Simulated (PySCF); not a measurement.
From a computed spectrum to the compound

A species of 7 atoms with charge 0 has these harmonic modes (PBE0, small Gaussian bases with core potentials, PySCF 2.14.0):

```tsv
cm⁻¹	km/mol	symmetry
18	46.8	a2''
49	9.2	e'
49	9.2	e'
127	12.9	a2''
137	0.0	e''
137	0.0	e''
148	0.0	a2'
219	0.3	e'
219	0.3	e'
356	0.0	a1'
377	126.2	e'
377	126.2	e'
2287	126.8	e'
2287	126.8	e'
2290	0.0	a1'
```

Question: Which species is it, and in which structure?

Answer: Tm(CN)3 (singlet in the valence; each metal's 4f electrons, 12 of them, lie in its core potential, out of spins and levels):
```xyz
7

Tm    0.0000    0.0000    0.0000
C     2.3106    0.0000    0.0000
N     3.4768    0.0000    0.0000
C    -1.1553    2.0011    0.0000
N    -1.7384    3.0110    0.0000
C    -1.1553   -2.0011    0.0000
N    -1.7384   -3.0110    0.0000
```
Ideal gas at 298.15 K and 1 bar: S = 443.2 J/(mol K), Cp = 124.6 J/(mol K), H − H(0 K) = 29.1 kJ/mol (rigid rotor, harmonic modes, spin degeneracy alone, that of the 4f electrons in the core included; the modes under 60 cm⁻¹ make these uncertain). An lcecp potential fixes the number of 4f electrons, so in runs with it no electron can move into or out of that shell.
 Other answers can fit too; this one was computed.

The PySCF run behind this (7 atoms in its input) took 47 s of wall time on 2 threads of Arm Neoverse V1. The host was shared, so the time is rough.
